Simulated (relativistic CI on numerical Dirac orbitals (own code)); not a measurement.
Rg LXXXV: computed level list

Computed by Dirac-Coulomb-Breit CI, separate exchange-only KLI orbitals for each configuration, model QED, unscaled Slater integrals (own radial code, finite nucleus).

CI space (outside the closed core [Ne]): 3s²3p⁶3d⁹, 3s²3p⁵3d¹⁰, 3s3p⁶3d¹⁰, 3s²3p⁶3d⁸4s, 3s²3p⁶3d⁸4p, 3s²3p⁶3d⁸4d, 3s²3p⁴3d¹⁰4s, 3s²3p⁵3d⁹4s, 3s²3p⁶3d⁸4f, 3s²3p⁶3d⁷4s², 3s²3p⁴3d¹⁰4p, 3s²3p⁵3d⁹4p, 3s²3p⁶3d⁷4s4p, 3s²3p⁴3d¹⁰4d, 3s²3p⁶3d⁷4s4d, 3s3p⁵3d¹⁰4s. Levels of other configurations are missing.

```tsv
No.	Configuration	Term	J	E (10³ cm⁻¹)	%	Next component (%)
41	3s²3p⁵3d⁹4s	⁴D°	7/2	41007.9	55	17 ²F°
42	3d⁸(3F)4p	²D°	3/2	41036.7	43	30 ⁴F°
43	3s²3p⁵3d⁹4s	²P°	1/2	41163.0	54	19 3s²3p⁶3d⁸4p ²P°
44	3s²3p⁵3d⁹4s	²P°	3/2	41205.5	49	23 ⁴P°
45	3d⁸(3F)4p	⁴G°	11/2	41206.5	82	18 ²H°
46	3d⁸(3F)4p	⁴F°	9/2	41277.1	55	37 ²G°
47	3d⁸(1S)4p	²P°	1/2	41336.5	55	32 ⁴D°
48	3d⁸(3F)4p	²F°	7/2	41364.0	39	24 ⁴D°
49	3d⁸(1D)4p	²F°	7/2	41392.7	47	43 ⁴D°
50	3d⁸(1D)4p	²D°	5/2	41393.9	47	19 ⁴P°
51	3d⁸(3F)4p	²D°	5/2	41429.9	42	18 3s²3p⁵3d⁹4s ²D°
52	3d⁸(1D)4p	²P°	3/2	41485.6	40	25 ²D°
53	3d⁸(1D)4p	²P°	1/2	41517.2	41	25 3s²3p⁵3d⁹4s ²P°
54	3d⁸(1S)4p	²P°	3/2	41715.9	55	12 ²D°
55	3s²3p⁵3d⁹4p	⁴D	7/2	42316.5	54	25 ⁴F
56	3s²3p⁵3d⁹4p	²G	9/2	42339.4	44	30 ⁴G
57	3s²3p⁵3d⁹4p	²F	5/2	42458.6	39	28 ²D
58	3s²3p⁵3d⁹4p	²P	3/2	42460.1	30	27 ²D
59	3s²3p⁵3d⁹4p	⁴P	5/2	42606.1	31	25 ²D
60	3s²3p⁵3d⁹4p	²F	7/2	42673.1	37	23 ⁴F
61	3s²3p⁵3d⁹4p	²D	3/2	42822.4	52	18 ²P
62	3s²3p⁵3d⁹4p	²P	1/2	42830.4	41	26 ²S
63	3d⁸(3F)4d	²H	11/2	43367.3	46	29 ⁴H
64	3d⁸(3F)4d	²G	9/2	43423.0	31	30 ⁴G
65	3d⁸(3F)4d	⁴F	7/2	43434.9	29	26 ⁴D
66	3d⁸(3F)4d	⁴P	5/2	43437.8	35	25 ⁴D
67	3d⁸(1D)4d	²F	5/2	43528.5	40	20 ²D
68	3d⁸(1D)4d	²G	7/2	43540.0	42	28 ²F
69	3d⁸(1D)4d	²D	3/2	43551.2	40	20 ⁴D
70	3d⁸(3P)4d	⁴P	1/2	43603.1	35	33 ²P
71	3d⁸(1S)4d	²D	3/2	43845.7	61	21 ⁴F
72	3s²3p⁵3d⁹4s	⁴D°	5/2	44573.1	37	26 ²D°
73	3s²3p⁵3d⁹4s	⁴D°	3/2	44579.6	31	30 ²D°
74	3s²3p⁵3d⁹4s	⁴P°	1/2	44686.5	66	20 ⁴D°
75	3s²3p⁵3d⁹4s	²F°	7/2	44687.0	47	34 ⁴F°
76	3s²3p⁵3d⁹4s	⁴P°	3/2	44706.8	33	26 ²D°
77	3s²3p⁵3d⁹4s	²F°	5/2	44709.4	57	23 ⁴F°
78	3s²3p⁵3d⁹4s	²P°	1/2	44731.7	60	15 ⁴D°
79	3d⁸(3F)4d	⁴H	13/2	44752.2	82	18 ²I
80	3d⁸(3F)4d	²P	3/2	44766.2	53	26 ²D
81	3d⁸(3F)4d	²F	7/2	44773.1	53	31 ⁴D
82	3d⁸(3F)4d	⁴G	11/2	44796.4	65	33 ²H
83	3d⁸(3F)4d	⁴F	9/2	44837.2	46	46 ²G
84	3d⁸(1D)4d	²D	5/2	44875.9	53	20 ²F
85	3d⁸(3F)4p	⁴G°	9/2	44902.1	69	25 ²G°
```

Energies count from the lowest computed level; ° marks odd parity. Percentages are summed over parent terms; the parents shown are those of the largest component, closed shells are left out there.

The mean weight of the leading LS term, summed over parents, in these 45 levels is 48 %, and that of the leading jj configuration (from the same eigenvectors) 92 %, so jj coupling describes them better and the LS labels are nominal.

At this charge energies of transitions that change n are usually good to better than 1 %, and those within a shell (Δn = 0) to a few per cent.

LS names give the leading component of a level, which can be under half, so a name can repeat, a term be missing and a line seem to break the LS rules.

Time and hardware: the run behind this took 1.8 s of wall time on one thread (processor not recorded).
